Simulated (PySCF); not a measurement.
Highest harmonic wavenumber (cm⁻¹) of eight silicon and germanium compounds: PBE-D3(BJ) beside PBE0-D3(BJ), computed with PySCF for isolated molecules in the bases named; differences from unrounded values. The eight are the first of their class met in an unordered collection, after screening for sound electronic states; none was chosen by its value. Each level has its own optimised geometry.

| molecule | basis | PBE0-D3(BJ) | PBE-D3(BJ) | difference |
|---|---|---|---|---|
| CH3F3Si, SMILES [SiH2](F)C(F)F | def2-SVP | 3033 | 2912 | -120 |
| CH₈ClNSi₂, SMILES C[Si@@H](Cl)N[SiH3] | def2-SVP | 3609 | 3491 | -117 |
| C₄H₇NSi, SMILES C#CC(=C)[SiH2]N | def2-SVP | 3703 | (withheld) | (withheld) |
| GeFCl₂Br, SMILES [Ge]([Br])([F])([Cl])[Cl] | def2-SVP | 747 | (withheld) | (withheld) |
| CH8O2Si2, SMILES C[Si](O)(O)[SiH3] | def2-SVP | 3941 | 3768 | -173 |
| Si(Cl)(Br)(Me)(NH2) (CH5BrClNSi), SMILES C[Si](N)(Cl)Br | def2-SVP | 3703 | 3570 | -133 |
| ethenyl silylformate (C₃H₆O₂Si), SMILES C=COC(=O)[SiH3] | def2-SVP | 3330 | 3237 | -93 |
| C4H9NSi, SMILES [SiH2](C#CC)CN | def2-SVP | 3617 | (withheld) | (withheld) |

What belongs in the gaps? (Estimate from the structure and the level; the computed values follow.)


- C₄H₇NSi, SMILES C#CC(=C)[SiH2]N, PBE-D3(BJ): 3568
- C₄H₇NSi, SMILES C#CC(=C)[SiH2]N, difference: -135
- C4H9NSi, SMILES [SiH2](C#CC)CN, PBE-D3(BJ): 3477
- C4H9NSi, SMILES [SiH2](C#CC)CN, difference: -140
- GeFCl₂Br, SMILES [Ge]([Br])([F])([Cl])[Cl], PBE-D3(BJ): 709
- GeFCl₂Br, SMILES [Ge]([Br])([F])([Cl])[Cl], difference: -38

PBE-D3(BJ) lies below PBE0-D3(BJ) in 8 and above it in 0 of the eight; the mean signed difference is -119 and the largest -173 cm⁻¹.
